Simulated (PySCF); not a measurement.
AsBH6, neutral, multiplicity 1.

```xyz
8

B      0.0000     0.0000     1.7077
H      0.0000     1.1778     1.9719
H     -1.0200    -0.5889     1.9719
H      1.0200    -0.5889     1.9719
As     0.0000     0.0000    -0.3410
H     -1.1437     0.6603    -1.0668
H      0.0000    -1.3206    -1.0668
H      1.1437     0.6603    -1.0668
```

Geometry: PBE0-D3(BJ)/def2-TZVP.

These are KT2/pcSseg-2 (PySCF) values and carry that method's errors. Non-relativistic, no solvent.

Computed absolute GIAO shielding of each atom: isotropic value and principal components (ppm):
| atom | σ(iso) | σ11 | σ22 | σ33 | span |
|---|---|---|---|---|---|
| B1 | 143.3 | 138.5 | 138.5 | 152.8 | 14.4 |
| H2 | 30.0 | 26.3 | 28.3 | 35.4 | 9.0 |
| H3 | 30.0 | 26.3 | 28.3 | 35.4 | 9.0 |
| H4 | 30.0 | 26.3 | 28.3 | 35.4 | 9.0 |
| As5 | 1640.2 | 1573.9 | 1573.9 | 1772.7 | 198.8 |
| H6 | 27.1 | 21.1 | 21.2 | 39.1 | 18.0 |
| H7 | 27.1 | 21.1 | 21.2 | 39.1 | 18.0 |
| H8 | 27.1 | 21.1 | 21.2 | 39.1 | 18.0 |
